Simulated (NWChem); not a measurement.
|  | SMILES | formula | geometry optimised at |
|---|---|---|---|
| A | [NH3]->[Ag][Cl] | AgNH3Cl | PBE0/def2-SVP |
| B | F[SiH2][SeH] | SiH3SeF | B3LYP/6-31G* (spherical d) |
| C | [CH3][Al]([OH])[F] | CH4AlFO | PBE0/def2-SVP |
| D | [SeH][MgH] | MgH2Se | PBE-D3(BJ)/def2-SVP |

Q: Rank by lowest singlet excitation energy, lowest first, as NWChem gives it at PBE/def2-SVP, full TDDFT; def2 core potentials past Kr. Flexible species stand in one conformer each, which need not be the lowest.

A: A (3.64 eV), D (4.13 eV), B (5.56 eV), C (6.57 eV)
